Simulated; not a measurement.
Consider the formal exchange of groups at a Ge–Ge bond: `[SiH3][GeH2][GeH2][GeH3]` + `CSCF` → `C[S][GeH2][SiH3]` + `F[CH2][GeH2][GeH3]`.

Isolated molecules relaxed with PBE0-D4/def2-TZVP; ΔE leaves out vibrations. CBS: MP2 limit from def2 TZ/QZ plus the TZ coupled-cluster correction, frozen cores. DFT in def2-TZVPP. B3LYP here is the variant with VWN-RPA as its local correlation; programs differ in this. For Ge outer-core shells are correlated without core-valence functions, which leaves a few kJ/mol of doubt a bond. Scalar relativity is left out up to krypton. Each species was taken in one conformer, which may not be the lowest.

| level | ΔE (kJ/mol) | difference from CCSD(T)/CBS |
| --- | --- | --- |
| r2SCAN-D4 | 1.3 | 3.0 |
| PBE0-D4 | 3.0 | 4.7 |
| B3LYP-D4 | -2.1 | -0.4 |
| ωB97X-V | -2.1 | -0.4 |
| PBE | 3.6 | 5.3 |
| r2SCAN | 1.1 | 2.8 |
| PBE0 | 2.4 | 4.1 |
| B3LYP | -2.8 | -1.1 |
| SCS-MP2/def2-TZVPP | -6.4 | -4.7 |
| CCSD(T)/def2-TZVPP | -3.4 | -1.7 |
| HF/def2-QZVPP | -10.9 | -9.2 |
| MP2/def2-QZVPP | -2.3 | -0.6 |
| SCS-MP2/def2-QZVPP | -6.0 | -4.3 |
| HF/CBS(def2) | -10.9 | -9.2 |
| MP2/CBS(def2) | -1.6 | 0.1 |
| CCSD/CBS(def2) | -2.6 | -0.9 |
| CCSD(T)/CBS | -1.7 | 0 |

Largest T1 diagnostic among the species: 0.012.

In def2-TZVPP, CCSD(T) changes the Hartree–Fock value by +7.6 kJ/mol (the triples alone add +1.0 kJ/mol) and MP2 changes it by +7.6 kJ/mol.

CCSD(T)/CBS has its own doubt, a few kJ/mol and more with outer-core shells, so smaller differences from it don't rank the levels.

Wall times of runs on species here (9 to 14 atoms): PBE0-D4/def2-TZVPP single point (4 runs), 3.5 to 8 s each on 2 to 4 threads, plus one NVIDIA H100 GPU for one of the runs; PBE0-D4/def2-TZVP vibrational analysis (2 runs), 2.3 to 2.6 min each on 2 to 3 threads, plus one NVIDIA H100 GPU for one of the runs. They ran on various AMD EPYC, Arm Neoverse and Intel Xeon processors (where recorded). Some hosts and some GPUs were shared, so the times are rough. The program was a development build.
